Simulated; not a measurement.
The numbers below are computed, except where a source is named.
Species: the francium ion Fr2+. Configuration: [Hg] 6p4 6d1 (not the ground configuration).

Code: a radial shooting solver on a logarithmic mesh with Libxc functionals. Model: scalar-relativistic Kohn-Sham, r2SCAN, spin-polarised, spherical densities, finite nucleus; open shells are filled with parallel spins first (spin-orbit coupling, left out, can overturn this in heavy ions); meta-GGA in the generalised Kohn-Sham scheme; Fermi nuclear charge, rms radius 5.6951 fm.

Energy parts (eV):
| part | energy |
|---|---|
| total | -659870.44 |
| kinetic | 759106.96 |
| electron-nucleus | -1655359.32 |
| Hartree | 248022.01 |
| exchange-correlation | -11640.09 |

Orbitals (lengths in bohr, moments of r in powers of bohr; r(max) is where P^2 peaks; r(90%) holds 90 % of the orbital's charge):
| orbital | occ. | eigenvalue (eV) | r(90%) | r(max) | <r^4> | <1/r> |
|---|---|---|---|---|---|---|
| 1s up | 1 | -101447.7 | 0.0273 | 0.008953 | 2.627e-07 | 111.3 |
| 1s down | 1 | -101447.6 | 0.0273 | 0.008953 | 2.627e-07 | 111.3 |
| 2s up | 1 | -18608.68 | 0.0970 | 0.05251 | 0.00003692 | 26.23 |
| 2s down | 1 | -18608.64 | 0.0970 | 0.05251 | 0.00003692 | 26.23 |
| 2p up | 3 | -15736.21 | 0.0935 | 0.04426 | 0.00003198 | 22.50 |
| 2p down | 3 | -15736.15 | 0.0935 | 0.04426 | 0.00003198 | 22.50 |
| 3s up | 1 | -4618.250 | 0.235 | 0.1482 | 0.001308 | 9.713 |
| 3s down | 1 | -4618.217 | 0.235 | 0.1482 | 0.001308 | 9.713 |
| 3p up | 3 | -3805.478 | 0.245 | 0.1496 | 0.001506 | 8.648 |
| 3p down | 3 | -3805.433 | 0.245 | 0.1496 | 0.001506 | 8.648 |
| 3d up | 5 | -3036.178 | 0.230 | 0.1222 | 0.001161 | 8.063 |
| 3d down | 5 | -3036.123 | 0.230 | 0.1222 | 0.001161 | 8.063 |
| 4s up | 1 | -1139.941 | 0.501 | 0.3316 | 0.02738 | 4.206 |
| 4s down | 1 | -1139.847 | 0.501 | 0.3316 | 0.02738 | 4.206 |
| 4p up | 3 | -872.8528 | 0.541 | 0.3516 | 0.03722 | 3.751 |
| 4p down | 3 | -872.7617 | 0.541 | 0.3516 | 0.03721 | 3.751 |
| 4d up | 5 | -581.5834 | 0.580 | 0.3560 | 0.04831 | 3.381 |
| 4d down | 5 | -581.4771 | 0.580 | 0.3560 | 0.04828 | 3.381 |
| 4f up | 7 | -265.9788 | 0.621 | 0.3150 | 0.06439 | 3.017 |
| 4f down | 7 | -265.8578 | 0.621 | 0.3150 | 0.06433 | 3.018 |
| 5s up | 1 | -244.6668 | 1.06 | 0.7050 | 0.5646 | 1.833 |
| 5s down | 1 | -244.3655 | 1.06 | 0.7051 | 0.5658 | 1.831 |
| 5p up | 3 | -165.8534 | 1.21 | 0.7823 | 0.9455 | 1.586 |
| 5p down | 3 | -165.6380 | 1.21 | 0.7827 | 0.9432 | 1.585 |
| 5d up | 5 | -77.9570 | 1.52 | 0.9053 | 2.329 | 1.274 |
| 5d down | 5 | -77.6395 | 1.51 | 0.9054 | 2.252 | 1.278 |
| 6s up | 1 | -47.6900 | 2.48 | 1.578 | 16.54 | 0.7459 |
| 6s down | 1 | -45.5670 | 2.45 | 1.561 | 15.75 | 0.7606 |
| 6p up | 3 | -30.1300 | 3.05 | 1.892 | 37.09 | 0.6014 |
| 6p down | 1 | -27.4512 | 3.04 | 1.874 | 36.72 | 0.6087 |
| 6d up | 1 | -12.7331 | 4.63 | 2.674 | 193.8 | 0.4040 |
| 6d down | 0 | -10.2072 | 4.95 | 2.690 | 253.0 | 0.3867 |

The highest occupied level is 6d up at -12.733 eV. Summed over all electrons, <r^2> = 62.26 bohr^2, which gives a Langevin (diamagnetic) susceptibility term of -49.3 x 10^-6 cm^3/mol. Spin moment in Bohr magnetons: 3.

The run behind this took 0.29 s on one thread (processor not recorded).
